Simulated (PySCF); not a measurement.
Species: C5H7F2OS (doublet state).
Geometry (GFN2-xTB, Å), atoms numbered from 1 in this order:
```
atom  x, y, z in Å
O1     0.2931   -1.9263   -1.6912
S2    -0.1040   -0.5727   -1.3292
C3     0.7541   -0.0837    0.1259
C4     2.2131   -0.2343    0.2344
F5     2.8596    0.9991    0.2803
C6    -0.0667    0.7388    1.0448
C7    -1.4928    0.7727    0.4786
C8    -1.6970   -0.5191   -0.2865
F9    -1.7475   -1.6012    0.5345
H10    2.5041   -0.7433    1.1645
H11    2.6155   -0.7753   -0.6270
H12    0.3427    1.7468    1.1751
H13   -0.0640    0.2712    2.0379
H14   -2.2352    0.8833    1.2695
H15   -1.6030    1.5973   -0.2261
H16   -2.5796   -0.5443   -0.9296
```

The hyperfine couplings belong to this conformer and change with its torsions.

Identity: `O=[S@@]1[C](CF)CC[C@@H]1F` [radical].

Computed, not measured: UKS B3LYP, pcH-1 on C F H O S, non-relativistic, mean-field spin-orbit, GIAO in PySCF. Isolated species at its GFN2-xTB geometry (one conformer only). The geometry wasn't refined by DFT: couplings that depend on bond lengths, twists or pyramidal angles can differ widely from those at the functional's own minimum. No stability test was run, so a lower SCF solution isn't excluded.

The largest Mulliken spin populations are on C3 (+0.87) and C6 (-0.07). C3 is the only atom above +0.15. The positive populations add up to 1.12 and the negative ones to -0.12, together 2S = 1. The angles at C3 add up to 358.6°, so it is planar.

(1) List the C–H protons on four-coordinate carbons next to a three-coordinate spin centre, with their couplings and θ (C–H bond against the normal to the plane of the centre's neighbours, projected along the bond that joins the two).

Results:

(1) 
```tsv
β H	on	centre	θ (°)	cos²θ	a (G)
H10	C4	C3	33	0.70	+22.21
H11	C4	C3	90	0.00	+1.37
H12	C6	C3	33	0.71	+31.92
H13	C6	C3	30	0.75	+38.90
```

Fitting the Heller–McConnell form a = ρ(B0 + B2 cos²θ), with Mulliken ρ = 0.87, gives B0 = 1.0 G and B2 = 48.2 G, with a largest miss of 8.1 G.

Couplings in gauss use g_iso = 2.0027.

Time and hardware: the PySCF run behind this (16 atoms in its input) took 2 min on one thread of Arm Neoverse V2, with a peak memory of 1.1 GiB. The host was shared with other jobs.
